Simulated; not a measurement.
Results of a calculation; reference values are marked as such.
Species: Sg+. Configuration: [Rn] 5f14 6d3 7s2.

Code: a radial shooting solver on a logarithmic mesh with Libxc functionals. Model: scalar-relativistic Kohn-Sham, PBEsol, spin-polarised, spherical densities, point nucleus; open shells are filled with parallel spins first (spin-orbit coupling, left out, can overturn this in heavy ions).

Energy parts (eV):
total: -1102735.83
kinetic: 1411968.93
electron-nucleus: -2896685.66
Hartree: 398470.09
exchange-correlation: -16489.19

Orbitals (lengths in bohr, moments of r in powers of bohr; <r^-3> diverges for s and p1/2):
orbital  occ.  eigenvalue (eV)      <r>  <r^-3>      <r^2>
1s up       1        -166491.6  0.01081       -  0.0001686
1s down     1        -166491.6  0.01081       -  0.0001686
2s up       1        -33010.62  0.04541       -   0.002474
2s down     1        -33010.56  0.04541       -   0.002474
2p up       3        -25603.78  0.04466   89390   0.002456
2p down     3        -25603.72  0.04466   89390   0.002456
3s up       1        -8705.154   0.1180       -    0.01600
3s down     1        -8705.134   0.1180       -    0.01600
3p up       3        -6714.752   0.1263   22970    0.01854
3p down     3        -6714.732   0.1263   22970    0.01854
3d up       5        -5387.480   0.1160    2178    0.01570
3d down     5        -5387.439   0.1160    2178    0.01570
4s up       1        -2407.796   0.2524       -    0.07193
4s down     1        -2407.746   0.2524       -    0.07193
4p up       3        -1763.490   0.2797    6497    0.08879
4p down     3        -1763.444   0.2797    6496    0.08879
4d up       5        -1257.820   0.2887   575.9    0.09575
4d down     5        -1257.766   0.2887   575.9    0.09575
4f up       7        -766.6740   0.2763   134.5    0.08823
4f down     7        -766.6235   0.2763   134.5    0.08823
5s up       1        -591.2132   0.5045       -     0.2846
5s down     1        -591.0965   0.5045       -     0.2846
5p up       3        -380.8417   0.5794    1770     0.3768
5p down     3        -380.7420   0.5794    1769     0.3768
5d up       5        -202.1680   0.6618   134.7     0.4969
5d down     5        -202.0669   0.6616   134.7     0.4965
5f up       7         -38.8669   0.8647   19.68     0.8880
5f down     7         -38.5413   0.8593   19.85     0.8748
6s up       1        -100.7148    1.079       -      1.298
6s down     1        -100.0869    1.074       -      1.287
6p up       3         -49.8969    1.370   292.9      2.110
6p down     3         -48.6220    1.360   300.0      2.079
6d up       3         -12.5804    2.140   10.32      5.319
6d down     0         -10.8034    2.181   10.25      5.590
7s up       1         -14.9274    2.742       -      8.417
7s down     1         -13.3705    2.821       -      8.940

The highest occupied level is 6d up at -12.580 eV. Spin moment in Bohr magnetons: 3. For comparison, the ionisation energy in NIST's Atomic Spectra Database is 17.1 eV (semi-empirical). In exact Kohn-Sham theory the highest level is minus the ionisation energy, but local and semilocal functionals leave it too shallow, through self-interaction and a potential that decays too fast; potentials with the right tail come closer. The density falls to 0.001 e/bohr^3 at r = 4.42 bohr. Summed over all electrons, <r^2> = 71.79 bohr^2, which gives a Langevin (diamagnetic) susceptibility term of -56.9 x 10^-6 cm^3/mol.

The run behind this needed 0.39 s of wall time on one thread (processor not recorded).
